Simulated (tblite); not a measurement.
Run record: tight-binding relaxation, `[F][Ge]([F])([F])[O][GeH]1[O]CC[O]1`.

Computed with GFN2-xTB geometry optimisation, gas phase (tblite 0.8.0). Start geometry: from a force field or distance geometry. The input is one job of a driver script: a line of settings, then coordinates in Å.

Command:
```bash
OMP_NUM_THREADS=1 python probes_run.py task.json out
```

Input:
```
{"job": {"kind": "relax", "xc": "GFN2-xTB", "basis": "xTB"}, "charge": 0, "multiplicity": 1}
F      2.213900    -1.200600    -1.672900
Ge     3.002100     0.098600    -0.802500
F      4.251200    -0.686800     0.186100
F      3.805600     1.191100    -1.926100
O      1.772200     0.935300     0.213700
Ge     0.300100    -0.050500     0.279000
O     -0.903900     0.575300     1.462700
C     -2.031000     0.049900     0.880600
C     -2.063700     0.344000    -0.572400
O     -0.796000     0.203800    -1.120000
H      0.595500    -1.560800     0.515900
H     -1.974300    -1.068700     1.002900
H     -2.951000     0.349900     1.421800
H     -2.662900    -0.473300    -1.055400
H     -2.562200     1.300800    -0.846800
```

Output:
```
step      E/eV     max force
  0   -1013.61006    3.004
  1   -1013.87007    1.502
  2   -1013.99008    0.865
  3   -1014.08104    0.752
  4   -1014.11208    0.471
  5   -1014.13316    0.287
  6   -1014.14069    0.310
  7   -1014.16368    0.439
  8   -1014.18002    0.400
  9   -1014.19964    0.358
... (142 lines left out)
152   -1014.70510    0.020
153   -1014.70523    0.022
154   -1014.70543    0.026
155   -1014.70564    0.032
156   -1014.70579    0.030
157   -1014.70588    0.023
158   -1014.70595    0.017
159   -1014.70600    0.013
160   -1014.70603    0.010
161   -1014.70604    0.010
```

«max force» is the largest atomic force in eV/Å.

**Question.** From which step on does the largest force stay under 0.1 eV/Å, and how much energy is left to gain from there?

**Answer.** From step 134 (0.092 eV/Å), 5.4 meV above the end.

Summary of the converged run: energy lowered by 25.3 kcal/mol over 161 steps; largest atomic force 0.010 eV/Å at the end.

**Question.** Where do the atoms end?

**Answer.** 1.335 Å rms from the input after alignment:
```
atom  x, y, z in Å
F1     3.5357   -0.1665   -2.1265
Ge2    2.6570    0.2762   -0.7562
F3     3.7898    0.7146    0.4147
F4     1.8342    1.6992   -1.1651
O5     1.7014   -0.9877   -0.2529
Ge6    0.0256   -1.3462    0.2087
O7    -0.5468   -0.1579    1.3689
C8    -1.7408    0.4627    0.9003
C9    -1.8069    0.3140   -0.6320
O10   -1.1760   -0.9121   -0.9942
H11    0.1531   -2.7917    0.5381
H12   -2.6002   -0.0273    1.3670
H13   -1.7095    1.5125    1.1938
H14   -2.8386    0.2731   -0.9840
H15   -1.2825    1.1451   -1.1138
```

**Question.** How long does this job take on one thread of an Arm Neoverse V1, shared host with 32 logical CPUs at a one-minute load of 16?

**Answer.** About 1.4 s.
Labels such as C1 count atoms from 1, the log's own numbers from 0.
